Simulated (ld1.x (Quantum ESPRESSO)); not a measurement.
Pseudopotential generation for tungsten: TM, LDA (PZ), scalar-relativistic.

* Element: W
* Generator: ld1.x (Quantum ESPRESSO) 7.5
* Type: norm-conserving Troullier–Martins (Kleinman–Bylander form)
* Functional: LDA (PZ)
* Relativity: scalar-relativistic
* Frozen core: [Kr] 4d10 4f14
* Valence charge: 14
* Reference configuration: 5s2 5p6 5d4 6s2 6p0
* Partial waves: 5s (bound): rc 1.30 bohr; 5d (bound): rc 2.00 bohr; 5p (bound): rc 2.15 bohr
* Local potential: the p channel
* Core correction: a·sin(br)/r model core inside 1.15 bohr

Occupied shells without a wave of their own: 6s. They enter only through the test configuration that unscreens the potential, and ld1.x also counts them in the model core charge.

All-electron outer shells of the reference configuration (LDA (PZ), scalar-relativistic, ld1.x):

```json
{"shell": "4d", "level (eV)": "-238.26", "outermost node (bohr)": "0.22", "outermost maximum (bohr)": "0.45"}
{"shell": "5s", "level (eV)": "-79.30", "outermost node (bohr)": "0.53", "outermost maximum (bohr)": "0.96"}
{"shell": "5p", "level (eV)": "-43.38", "outermost node (bohr)": "0.57", "outermost maximum (bohr)": "1.09"}
{"shell": "4f", "level (eV)": "-33.46", "outermost node (bohr)": "–", "outermost maximum (bohr)": "0.43"}
{"shell": "6s", "level (eV)": "-5.91", "outermost node (bohr)": "1.28", "outermost maximum (bohr)": "2.64"}
{"shell": "5d", "level (eV)": "-4.68", "outermost node (bohr)": "0.63", "outermost maximum (bohr)": "1.50"}
{"shell": "6p", "level (eV)": "-1.47", "outermost node (bohr)": "1.54", "outermost maximum (bohr)": "3.75"}
```

Task: Does the generator finish with these settings?

Result: No. ld1.x (Quantum ESPRESSO) 7.5 stopped with "run_pseudo: Errors in PS-KS equation": the pseudo-atom solver did not find the valence states with the expected number of nodes, which is the usual sign of a ghost state. Before that it printed "Warning: n=1, l=0 expected 0 nodes, found 1".

Timing: the run behind this lasted 0.93 s of wall time on one thread (processor not recorded).
